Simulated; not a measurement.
Pu V, configuration [Rn] 5f4 (the NIST ground configuration). Calculated with a radial shooting solver on a logarithmic mesh with Libxc functionals: Dirac Kohn-Sham, PBE, spin-unpolarised, spherical densities, point nucleus; open shells are shared between the two j in proportion to 2j + 1. Some entries of the table are withheld. Estimate them.

| orbital | occ. | eigenvalue (eV) | <1/r> (bohr^-1) |
|---|---|---|---|
| 1s1/2 | 2 | -122146.6 | 128.1 |
| 2s1/2 | 2 | -23032.30 | 32.51 |
| 2p1/2 | 2 | -22217.95 | 32.37 |
| 2p3/2 | 4 | -17952.98 | 23.36 |
| 3s1/2 | 2 | -5885.932 | (1) |
| 3p1/2 | 2 | -5517.362 | 11.67 |
| 3p3/2 | 4 | -4528.965 | 9.287 |
| 3d3/2 | 4 | -3953.498 | 9.190 |
| 3d5/2 | 6 | -3755.582 | 8.721 |
| 4s1/2 | 2 | -1550.178 | 5.052 |
| 4p1/2 | 2 | -1383.355 | 4.934 |
| 4p3/2 | 4 | -1122.828 | 4.116 |
| 4d3/2 | 4 | -859.6833 | 3.938 |
| 4d5/2 | 6 | -812.1412 | 3.774 |
| 4f5/2 | 6 | -466.0141 | 3.515 |
| 4f7/2 | 8 | -453.3903 | 3.454 |
| 5s1/2 | 2 | -379.9609 | 2.257 |
| 5p1/2 | 2 | -314.1909 | 2.143 |
| 5p3/2 | 4 | -250.7471 | 1.839 |
| 5d3/2 | 4 | -154.6911 | 1.621 |
| 5d5/2 | 6 | -145.1858 | 1.558 |
| 6s1/2 | 2 | (2) | 0.9699 |
| 6p1/2 | 2 | (3) | 0.8708 |
| 6p3/2 | 4 | (4) | 0.7515 |
| 5f5/2 | 1.71429 | -43.5109 | 1.077 |
| 5f7/2 | 2.28571 | -42.2711 | 1.054 |

Answer. 
(1) 3s1/2 <1/r> (bohr^-1): 11.79
(2) 6s1/2 eigenvalue (eV): -89.2318
(3) 6p1/2 eigenvalue (eV): -69.3244
(4) 6p3/2 eigenvalue (eV): -57.8895

Run time: the calculation behind this took 0.29 s of wall time on one thread (processor not recorded).
